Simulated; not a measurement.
Input (CCSD(T)/def2-TZVPPD):
A basis named .json is the Basis Set Exchange file of that set.

Input:
```yaml
crystal:
  periodic: [false, false, false]
  atoms:
    - {symbol: Os, position_ang: [-0.00000000, -0.00000000, -0.16520774]}
    - {symbol: O, position_ang: [0.00000000, 0.00000000, 1.56947353]}
basis:
  gaussian:
    orbitals: def2-TZVPPD.json
total_charge: 1
magnetization: {spin_polarized: true, initial_magnetization: 5}
correlation: {method: ccsd_t, electrons: outside_noble_gas}
```

Output:

```
Functional definition: HF
integrals: 0.17 GiB planned
641 factors; integrals over basis functions are off by at most 7.9e-4 eV
mean field: 0.20 GiB planned
mean field evaluation 1: about -4464.4577 eV, gradient 5.2e1 eV
mean field evaluation 2: about -4464.4686 eV, gradient 5.2e1 eV
mean field evaluation 4: about -4473.9223 eV, gradient 6.2e0 eV
mean field evaluation 8: about -4474.2541 eV, gradient 6.9e-1 eV
mean field evaluation 16: about -4474.2918 eV, gradient 1.2e-1 eV
mean field evaluation 32: about -4474.3572 eV, gradient 1.6e-1 eV
mean field evaluation 64: about -4474.2924 eV, gradient 9.0e-3 eV
mean field evaluation 96: about -4472.9713 eV, gradient 4.6e-3 eV
mean field evaluation 128: about -4474.3591 eV, gradient 1.3e-1 eV
mean field evaluation 160: about -4472.9713 eV, gradient 3.6e-3 eV
mean field evaluation 192: about -4472.9711 eV, gradient 7.9e-2 eV
mean field evaluation 224: about -4472.2394 eV, gradient 4.4e0 eV
mean field evaluation 256: about -4472.2720 eV, gradient 4.5e-1 eV
mean field evaluation 288: about -4472.9630 eV, gradient 1.7e-1 eV
mean field evaluation 320: about -4472.0231 eV, gradient 5.0e-4 eV
mean field evaluation 352: about -4469.9110 eV, gradient 6.3e-2 eV
mean field evaluation 384: about -4469.9579 eV, gradient 2.4e-3 eV
mean field evaluation 416: about -4471.8459 eV, gradient 2.8e0 eV
mean field evaluation 448: about -4469.4071 eV, gradient 6.3e-1 eV
mean field evaluation 480: about -4472.9713 eV, gradient 4.0e-4 eV
mean field evaluation 512: about -4472.9673 eV, gradient 3.7e-4 eV
mean field evaluation 544: about -4472.2478 eV, gradient 1.7e-1 eV
mean field evaluation 576: about -4472.2468 eV, gradient 1.6e-2 eV
mean field evaluation 608: about -4471.7764 eV, gradient 2.7e-2 eV
mean field evaluation 640: about -4472.0191 eV, gradient 3.4e-1 eV
mean field evaluation 672: about -4470.9619 eV, gradient 8.4e-4 eV
mean field evaluation 704: about -4468.7743 eV, gradient 8.7e-4 eV
mean field evaluation 736: about -4469.9571 eV, gradient 6.7e-2 eV
mean field evaluation 768: about -4469.8312 eV, gradient 1.2e0 eV
mean field evaluation 800: about -4469.9552 eV, gradient 1.1e-1 eV
mean field evaluation 832: about -4470.1758 eV, gradient 3.8e-4 eV
mean field evaluation 864: about -4469.4239 eV, gradient 1.4e-1 eV
mean field evaluation 896: about -4469.3043 eV, gradient 3.2e-1 eV
mean field evaluation 928: about -4472.9697 eV, gradient 9.6e-3 eV
mean field evaluation 960: about -4469.7858 eV, gradient 7.2e-1 eV
mean field evaluation 992: about -4469.6407 eV, gradient 1.3e0 eV
mean field evaluation 1024: about -4472.0802 eV, gradient 1.5e0 eV
mean field evaluation 1056: about -4468.6505 eV, gradient 2.3e0 eV
mean field evaluation 1088: about -4468.7743 eV, gradient 3.7e-4 eV
mean field evaluation 1120: about -4467.8307 eV, gradient 1.1e0 eV
mean field evaluation 1152: about -4469.5839 eV, gradient 7.7e-3 eV
mean field evaluation 1184: about -4470.1713 eV, gradient 7.2e0 eV
mean field evaluation 1216: about -4472.7710 eV, gradient 2.0e0 eV
mean field evaluation 1248: about -4472.9673 eV, gradient 6.6e-4 eV
mean field evaluation 1280: about -4471.6058 eV, gradient 1.9e0 eV
mean field evaluation 1312: about -4472.2622 eV, gradient 4.6e-1 eV
mean field evaluation 1344: about -4472.2468 eV, gradient 2.3e-2 eV
mean field evaluation 1376: about -4471.7763 eV, gradient 5.7e-4 eV
mean field evaluation 1408: about -4469.9851 eV, gradient 1.4e1 eV
mean field evaluation 1440: about -4469.3410 eV, gradient 1.2e1 eV
mean field evaluation 1472: about -4472.0129 eV, gradient 1.2e-1 eV
mean field -4474.35933300 eV, -164.4296726579 hartree, gradient 2.2e-6 eV, S^2 8.797143; 19 other end points of the search recorded, 0 dependent functions left out
determinant -4474.35933300 eV, -164.4296726579 hartree, with singles and doubles -4485.59833970 eV, -164.8426985363 hartree
determinant -4474.29238189 eV, -164.4272122502 hartree, with singles and doubles -4485.63986776 eV, -164.8442246643 hartree
determinant -4472.97133364 eV, -164.3786646224 hartree, with singles and doubles -4482.88298835 eV, -164.7429112146 hartree
determinant -4472.96734603 eV, -164.3785180806 hartree, with singles and doubles -4482.87997711 eV, -164.7428005537 hartree
determinant -4472.24683193 eV, -164.3520396755 hartree, with singles and doubles -4482.27845771 eV, -164.7206951233 hartree
determinant -4472.02309107 eV, -164.3438173508 hartree, with singles and doubles -4481.67679554 eV, -164.6985844465 hartree
determinant -4471.77631184 eV, -164.3347483811 hartree, with singles and doubles -4481.71018386 eV, -164.6998114446 hartree
determinant -4471.20199870 eV, -164.3136427627 hartree, with singles and doubles -4482.45073384 eV, -164.7270261543 hartree
determinant -4470.96191880 eV, -164.3048199892 hartree, with singles and doubles -4480.71806541 eV, -164.6633517640 hartree
determinant -4470.94720152 eV, -164.3042791391 hartree, with singles and doubles -4482.72689501 eV, -164.7371748902 hartree
determinant -4474.35933300 eV, -164.4296726579 hartree, with singles and doubles -4485.59379827 eV, -164.8425316418 hartree
determinant -4474.29238189 eV, -164.4272122502 hartree, with singles and doubles -4485.60456545 eV, -164.8429273282 hartree
5 core orbitals not correlated
reference -4474.29238189 eV, -164.4272122502 hartree; 9, 4 occupied and 85, 90 virtual orbitals, 641 factors
second order -11.48407028 eV of doubles, -0.00000000 eV of singles
coupled cluster: 0.46 GiB planned
cycle   1  -11.31218404 eV  change   -4.9e-7 eV  update   2.4e-6
perturbative correction -0.63320878 eV, -0.0232699935 hartree
Total energy: -4486.23777471 eV, -164.8661973395 hartree
```

This state (charge 1, sextet) is run at the relaxed B3LYP-D3(BJ)/def2-TZVP geometry of the species with charge 0 and multiplicity 5. The coupled-cluster reference (-4474.292 eV, S^2 8.82, T1 diagnostic 0.046) is a saddle point of the unrestricted Hartree-Fock energy. It lies above the lowest solution found (-4474.359 eV) but gives the lower CCSD energy.
